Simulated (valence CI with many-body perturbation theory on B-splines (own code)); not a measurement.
Results of a calculation; reference values are marked as such.
# Fm XXXVII: input, log and results

Level of theory: valence CI with perturbative core correlation (CI+MBPT): four valence electrons over a frozen Dirac-Fock core [Kr] 4d10 4f14, radial functions for each j: 6 s, 6 p, 5 d, 3 f, 1 g, with the one-electron correlation potential Σ1 (screened to all orders), the two-electron term Σ2, the three-electron term Σ3, Breit, model QED; selected single and double excitations, second order for the rest, scaled by the run's own slope (own B-spline code, finite nucleus).

Command, and the settings that its task file holds:

```sh
python run_cv.py task.json out
```

```
atom Fm  Z=100  mass_number=257  rms_radius_fm=5.8852
core [Kr] 4d10 4f14
valence 5s2 5p2
avg = 1
basis = S
breit = 1
cap = 10000
capref = 1200
cscale = 1
de = 0.0
dress = 0
eps = 2e-08
extrap = 1
h = 0.27
hh = 1
l2 = 3
lcore = 2
maxit = 60
n2 = 5
natural = 1
nlev = 20
nno = [3, 3, 3, 2, 1]
nroot = 26
nsp = [3, 3, 2, 1, 0]
pt2 = 1
qed = 1
rpa = 1
s1 = 1
s2 = 1
s3 = 1
screen = 1
tol = 2e-05
whole = 1
```

It took 27 s on 1 thread of Arm Neoverse V1, with other jobs on the host.

Log. The first blocks belong to the next ion, which gives the ionisation energy. Fields: 2J, parity (1 odd), roots, reference size, generating configurations, candidates as configurations/state functions, variational space P, stored matrix elements, Davidson steps; e2 is the range of second-order energies in hartree. The first line gives the box (bohr), its intervals, the orbitals and the steps of their self-consistent field. Window is the range of levels sought, series limit the energy at which the first omitted orbital would enter, core excitation an estimate of the first excitation out of the core, left out the lowest levels not solved, and shifts from estimates the range by which levels moved from their first estimate, all in cm⁻¹.

```
rmax 4.0 intervals 58 orbitals 36 references ['5s2 5p2', '5s 5p3', '5s2 5p 5d', '5p4', '5s 5p2 5d'] scf 4 t 1.1
2J=1 par=1 roots 2 ref 34 generators 4 cand 1122/1677 P 584/855 nnz 0 it 0
2J=1 par=1 roots 2 ref 34 generators 9 cand 786/1192 P 721/1053 nnz 0 it 0
   second order: generators 15 cand 1235/1847 e2 -0.00000 -0.00000
reference levels 492, estimated 20, window 2016263 1/cm; series limit 4810830, core excitation 2520329
2J=0 par=0 roots 2 ref 27 generators 5 cand 1812/2907 P 846/1197 nnz 0 it 0
2J=0 par=0 roots 2 ref 27 generators 9 cand 2986/5407 P 1203/1789 nnz 0 it 4
   second order: generators 15 cand 3809/7085 e2 -0.00002 -0.00001
2J=2 par=0 roots 2 ref 45 generators 4 cand 2031/8441 P 1042/3171 nnz 1.4e+06 it 4
2J=2 par=0 roots 2 ref 45 generators 10 cand 3577/15940 P 1381/4309 nnz 2.2e+06 it 5
   second order: generators 15 cand 4149/19112 e2 -0.00002 -0.00002
2J=4 par=0 roots 3 ref 63 generators 9 cand 2941/15597 P 1151/3583 nnz 1.7e+06 it 4
2J=4 par=0 roots 3 ref 63 generators 17 cand 3984/24167 P 1868/6655 nnz 4.4e+06 it 5
   second order: generators 27 cand 4882/33051 e2 -0.00004 -0.00002
2J=4 par=1 roots 3 ref 71 generators 5 cand 2257/10886 P 1049/3585 nnz 1.6e+06 it 4
2J=4 par=1 roots 3 ref 71 generators 17 cand 4460/26629 P 1822/6858 nnz 4.9e+06 it 5
   second order: generators 24 cand 4803/30808 e2 -0.00004 -0.00001
2J=2 par=1 roots 2 ref 60 generators 5 cand 1964/7438 P 1273/3579 nnz 1.6e+06 it 4
2J=2 par=1 roots 2 ref 60 generators 12 cand 3409/15626 P 1617/4785 nnz 2.4e+06 it 5
   second order: generators 23 cand 5483/26063 e2 -0.00003 -0.00002
left out: unestimated 2964858, estimated 2254908, shifts from estimates -1 to 21
operators 5.7
```

The Davidson iterations converged. The settings are bad on purpose, so the numbers may not be properties of the ion.

The last digits are not significant, and no measured levels were compared; by estimate large intervals hold to a few tenths of a per cent, small ones and those within an open d or f shell to about a per cent. The list stops below the first excitations out of the core.

```
Valence energy                            : -219.0548 hartree
Ionisation energy                         : 1385 eV (NIST: 1370 ± 70 eV (theoretical))
Reference configurations for the orbitals : 5s2 5p2, 5s 5p3, 5s2 5p 5d, 5p4, 5s 5p2 5d
Radial orbitals                           : 36
Box radius                                : 4.036 bohr
Largest variational space                 : 6858
Lowest levels                             : (5s^2 5p1/2^2) J=0 0.00, (5s^2 5p1/2 5p3/2) J=1 119.86, (5s^2 5p1/2 5p3/2) J=2 122.94, (5s 5p1/2^2 5p3/2) J=2 203.54, (5s 5p1/2^2 5p3/2) J=1 214.40, (5s^2 5p3/2^2) J=2 245.23 eV
```

Levels are named by their leading jj configuration (3d3/2^4 stands for four electrons in 3d with j = 3/2), which in mixed levels can hold well under half, so a name can repeat and another be missing.
